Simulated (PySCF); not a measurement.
SMILES CCc1cccs1, C6H8S

Geometry:
```tsv
atom	x (Å)	y (Å)	z (Å)
C1	-2.224	0.461	0.176
C2	-1.212	-0.507	-0.431
C3	0.213	-0.130	-0.174
C4	1.116	-0.727	0.671
C5	2.380	-0.072	0.699
C6	2.422	1.019	-0.126
S7	0.925	1.251	-0.938
H8	-3.255	0.139	-0.035
H9	-2.095	1.476	-0.232
H10	-2.098	0.525	1.267
H11	-1.385	-0.588	-1.518
H12	-1.367	-1.518	-0.022
H13	0.874	-1.617	1.255
H14	3.227	-0.399	1.305
H15	3.255	1.699	-0.305
```

Computed with PySCF 2.14.0, quadratic response CAM-B3LYP/aug-cc-pVDZ first hyperpolarisability, Taylor convention, gas phase. Geometry: PBE0-D3(BJ)/def2-SVP.

(1) Give the tensor of the second harmonic β(−2ω;ω,ω) at 1064 nm in the axes of these coordinates.

Results:

(1) In au, Taylor convention; rows are the first index (the induced dipole):
```csv
,xx,yy,zz,xy,xz,yz
x,+25.4,-17.3,-10.3,-7.3,+28.5,-0.1
y,-1.9,-25.0,-15.6,-15.3,-0.5,-13.8
z,+23.2,-15.0,+3.0,-2.7,-11.5,-15.6
```
Norm of βᵢ = ⅓ Σⱼ (βᵢⱼⱼ + βⱼᵢⱼ + βⱼⱼᵢ): 48.6 au, hyper-Rayleigh value 27.2 au.

The PySCF run behind this (15 atoms in its input) took 45 s of wall time on one thread of Intel Xeon Platinum 8488C, with a peak memory of 0.92 GiB. The host was shared, so the time is rough.
